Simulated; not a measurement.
No LI, configuration [Kr] 4d10 4f6.

Calculated with a radial shooting solver on a logarithmic mesh with Libxc functionals: scalar-relativistic Kohn-Sham, SCAN, spin-polarised, spherical densities, finite nucleus; open shells are filled with parallel spins first (spin-orbit coupling, left out, can overturn this in heavy ions); meta-GGA in the generalised Kohn-Sham scheme; Fermi nuclear charge, rms radius 5.9 fm (estimated from 0.836 A^(1/3) + 0.57 fm).

Energy parts (hartree):
| part | energy |
|---|---|
| total | -34901.6496 |
| kinetic | 43492.9769 |
| electron-nucleus | -85826.2166 |
| Hartree | 7908.4058 |
| exchange-correlation | -476.8157 |

Orbitals (lengths in bohr, moments of r in powers of bohr; <r^-3> diverges for s and p1/2):
| orbital | occ. | eigenvalue (hartree) | <r^4> | <r^2> | <r^-3> | <r> |
|---|---|---|---|---|---|---|
| 1s up | 1 | -5600.946 | 1.106e-07 | 0.0001927 | - | 0.01161 |
| 1s down | 1 | -5600.948 | 1.106e-07 | 0.0001927 | - | 0.01161 |
| 2s up | 1 | -1160.976 | 0.00001429 | 0.002834 | - | 0.04866 |
| 2s down | 1 | -1160.946 | 0.00001429 | 0.002834 | - | 0.04866 |
| 2p up | 3 | -941.2914 | 0.00001471 | 0.002704 | 74820 | 0.04689 |
| 2p down | 3 | -941.2619 | 0.00001471 | 0.002704 | 74820 | 0.04689 |
| 3s up | 1 | -364.5174 | 0.0004929 | 0.01807 | - | 0.1255 |
| 3s down | 1 | -364.0915 | 0.0004909 | 0.01803 | - | 0.1254 |
| 3p up | 3 | -304.5184 | 0.0006387 | 0.02024 | 19150 | 0.1320 |
| 3p down | 3 | -304.0069 | 0.0006358 | 0.02019 | 19210 | 0.1318 |
| 3d up | 5 | -260.9179 | 0.0004976 | 0.01700 | 1907 | 0.1208 |
| 3d down | 5 | -260.4847 | 0.0004944 | 0.01694 | 1914 | 0.1206 |
| 4s up | 1 | -153.2816 | 0.008198 | 0.07646 | - | 0.2605 |
| 4s down | 1 | -152.5418 | 0.008258 | 0.07673 | - | 0.2610 |
| 4p up | 3 | -132.5555 | 0.01126 | 0.08913 | 5962 | 0.2805 |
| 4p down | 3 | -131.8892 | 0.01136 | 0.08950 | 5915 | 0.2811 |
| 4d up | 5 | -115.3928 | 0.01237 | 0.09173 | 577.8 | 0.2831 |
| 4d down | 5 | -114.7049 | 0.01251 | 0.09223 | 572.5 | 0.2839 |
| 4f up | 6 | -99.78902 | 0.009687 | 0.07829 | 141.8 | 0.2626 |

The highest occupied level is 4f up at -2715.4 eV. For comparison, the ionisation energy in NIST's Atomic Spectra Database is 2680 eV (theoretical). In exact Kohn-Sham theory the highest level is minus the ionisation energy, but local and semilocal functionals leave it too shallow, through self-interaction and a potential that decays too fast; potentials with the right tail come closer. The electron density at the nucleus is 1.633e+07 e/bohr^3 (large components only). The spin density at the nucleus is -292.1 e/bohr^3 (1s -0.1, 2s -93.9, 3s -738.7, 4s 540.6). The density falls to 0.001 e/bohr^3 at r = 0.85 bohr. Summed over all electrons, <r^2> = 2.428 bohr^2, which gives a Langevin (diamagnetic) susceptibility term of -1.92 x 10^-6 cm^3/mol. Spin moment in Bohr magnetons: 6.

Empty levels of this run are not shown, since the potential may be unsettled where no density lies.

Timing: the run behind this needed 0.22 s (wall time) on one thread (processor not recorded).
